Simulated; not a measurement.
Values are calculated unless marked as measured or tabulated.
Db, configuration [Rn] 5f13 6d3 7s2 7p1 (not the ground configuration). Code: a radial shooting solver on a logarithmic mesh with Libxc functionals. Model: scalar-relativistic Kohn-Sham, LDA (Slater exchange, Perdew-Wang correlation), spin-polarised, spherical densities, finite nucleus; open shells are filled with parallel spins first (spin-orbit coupling, left out, can overturn this in heavy ions); Fermi nuclear charge, rms radius 5.96 fm (estimated from 0.836 A^(1/3) + 0.57 fm).

Unscreened Slater integrals over Kohn-Sham orbitals (hartree). They are taken over the spin-up orbitals.

\begin{tabular}{lr}
integral & value \\ \hline
F0(7p,7p) & 0.20393 \\
F2(7p,7p) & 0.10883 \\
F0(7p,6d) & 0.25003 \\
F2(7p,6d) & 0.087698 \\
G1(7p,6d) & 0.054023 \\
G3(7p,6d) & 0.039122 \\
F0(7p,7s) & 0.23890 \\
G1(7p,7s) & 0.11693 \\
F0(7p,5f) & 0.26832 \\
F2(7p,5f) & 0.032392 \\
G2(7p,5f) & 0.0074734 \\
G4(7p,5f) & 0.0066679 \\
F0(6d,6d) & 0.41195 \\
F2(6d,6d) & 0.21428 \\
F4(6d,6d) & 0.14122 \\
F0(6d,7s) & 0.34728 \\
G2(6d,7s) & 0.13240 \\
F0(6d,5f) & 0.52408 \\
F2(6d,5f) & 0.14894 \\
F4(6d,5f) & 0.073599 \\
G1(6d,5f) & 0.060969 \\
G3(6d,5f) & 0.050215 \\
G5(6d,5f) & 0.039165 \\
F0(7s,7s) & 0.31293 \\
F0(7s,5f) & 0.39995 \\
G3(7s,5f) & 0.018035 \\
F0(5f,5f) & 1.0286 \\
F2(5f,5f) & 0.51729 \\
F4(5f,5f) & 0.34132 \\
F6(5f,5f) & 0.25213 \\
\end{tabular}

Derived for the open shells (J is the average intra-shell exchange parameter used in DFT+U). 5f: F4/F2 = 0.660, F6/F2 = 0.487, J = (286 F2 + 195 F4 + 250 F6)/6435 = 0.04313 hartree. 6d: Racah B = F2/49 - 5 F4/441 = 0.002772 hartree, C = 35 F4/441 = 0.01121 hartree, C/B = 4.04, F4/F2 = 0.659, J = (F2 + F4)/14 = 0.02539 hartree. 7p: J = F2/5 = 0.02177 hartree.

Time and hardware: the calculation behind this took 0.47 s of wall time on one thread (processor not recorded).
